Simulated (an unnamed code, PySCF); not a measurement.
Si(H)(Cl)(Me)2 (C2H7ClSi), SMILES C[SiH](C)Cl. Atoms are numbered in the order given.

```xyz
11

Si     0.3751    -0.4154     0.0000
C      1.1734     0.2623     1.5533
C      1.1734     0.2623    -1.5533
Cl    -1.6439     0.1476     0.0000
H      0.4068    -1.9046     0.0000
H      2.2349    -0.0332     1.6004
H      0.6692    -0.1181     2.4552
H      1.1199     1.3625     1.5684
H      0.6692    -0.1181    -2.4552
H      2.2349    -0.0332    -1.6004
H      1.1199     1.3625    -1.5684
```
Charge 0, spin multiplicity 1.

The structure is a stationary point at B3LYP-D3(BJ)/def2-SVP.

Two levels are set side by side: PBE-D3(BJ)/def2-SVP (unnamed code) and B3LYP-D3(BJ)/def2-SVP (unnamed code). Each level has its own optimised geometry; the coordinates shown are those of the second. Frequencies come from the Hessian of PySCF at each geometry. Differences are taken from unrounded values.

| quantity | B3LYP-D3(BJ) |
|---|---|
| mean bond length (Å) | 1.394 |
| bond Si1–C2 (Å) | 1.873 |
| bond Si1–C3 (Å) | 1.873 |
| bond Si1–Cl4 (Å) | 2.096 |
| bond Si1–H5 (Å) | 1.490 |
| bond C2–H6 (Å) | 1.103 |
| bond C2–H7 (Å) | 1.101 |
| bond C2–H8 (Å) | 1.102 |
| bond C3–H9 (Å) | 1.101 |
| bond C3–H10 (Å) | 1.103 |
| bond C3–H11 (Å) | 1.102 |
| highest harmonic wavenumber (cm⁻¹) | 3132 |
| mean harmonic wavenumber (cm⁻¹) | 1359 |
| zero-point energy (kcal/mol) | 52.46 |

Question: What does PBE-D3(BJ) give, and how far is it from B3LYP-D3(BJ)? (The exact figures need the calculation; the answer reports its results.)

Answer: 
| quantity | PBE-D3(BJ) | PBE-D3(BJ) minus B3LYP-D3(BJ) |
|---|---|---|
| mean bond length (Å) | 1.402 | 0.007 |
| bond Si1–C2 (Å) | 1.879 | 0.006 |
| bond Si1–C3 (Å) | 1.879 | 0.006 |
| bond Si1–Cl4 (Å) | 2.099 | 0.003 |
| bond Si1–H5 (Å) | 1.504 | 0.014 |
| bond C2–H6 (Å) | 1.110 | 0.007 |
| bond C2–H7 (Å) | 1.108 | 0.007 |
| bond C2–H8 (Å) | 1.109 | 0.007 |
| bond C3–H9 (Å) | 1.108 | 0.007 |
| bond C3–H10 (Å) | 1.110 | 0.007 |
| bond C3–H11 (Å) | 1.109 | 0.007 |
| highest harmonic wavenumber (cm⁻¹) | 3087 | -45 |
| mean harmonic wavenumber (cm⁻¹) | 1325 | -34 |
| zero-point energy (kcal/mol) | 51.15 | -1.31 |

GGA bonds tend to be longer and softer than those of functionals with exact exchange. Differences between two approximate levels are no errors against the true value.
